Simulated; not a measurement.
Reaction (cleavage of the Si–Ge bond): `CO[SiH](Cl)[GeH3]` + HCl → `CO[SiH](Cl)Cl` + GeH₄

Program: an electronic-structure code. Geometries: PBE0-D4/def2-TZVP. ΔE: electronic, gas phase. CCSD(T)/CBS adds triple-zeta CCSD(T) − MP2 to the extrapolated MP2 energy (def2 sets, frozen cores). This one scheme is used for every species. DFT in def2-TZVPP. For Ge outer-core shells are correlated without core-valence functions, which leaves a few kJ/mol of doubt a bond. Scalar relativity is left out up to krypton. One conformer a species, not always the lowest.

**Question.** Is it downhill or uphill in electronic energy at CCSD(T)/CBS, and by how much? (Best estimate.)

**Answer.** The calculation gave: Downhill: ΔE = -1.09 eV.

**Question.** What do these levels give: CAM-B3LYP-D4, ωB97X-V, ωB97M-V, B2PLYP, PBE-QIDH, revPBE, HF/def2-SVP, CCSD/def2-SVP, HF/def2-TZVPP, MP2/def2-QZVPP, SCS-MP2/def2-QZVPP, CCSD/CBS(def2)? (An estimate is asked.)

**Answer.** The program gave: CAM-B3LYP-D4 -1.13, ωB97X-V -1.12, ωB97M-V -1.15, B2PLYP -1.13, PBE-QIDH -1.12, revPBE -0.99, HF/def2-SVP -1.29, CCSD/def2-SVP -1.15, HF/def2-TZVPP -1.26, MP2/def2-QZVPP -1.17, SCS-MP2/def2-QZVPP -1.17, CCSD/CBS(def2) -1.10 eV.

Largest T1 diagnostic among the species: 0.012.

At CCSD(T), def2-SVP lies −0.05 eV from the extrapolated value and def2-TZVPP +0.01 eV. From PBE to PBE0 (25 % exact exchange), in def2-TZVPP and without D4, ΔE moves by −0.05 eV. In def2-TZVPP, CCSD(T) changes the Hartree–Fock value by +0.19 eV (the triples alone add +0.01 eV) and MP2 changes it by +0.11 eV.

Wall-clock times of runs on species here (2 to 12 atoms): CCSD(T)/def2-SVP single point (4 runs), 0.1 to 3.5 s each on 2 to 4 threads, plus one NVIDIA H100 GPU for one of the runs; CCSD(T)/def2-QZVPP single point (2 runs), 0.95 to 33 s each on 2 threads. The processor was Arm Neoverse V1 (where recorded). Some hosts and some GPUs were shared, so the times are rough. The program was a development build.
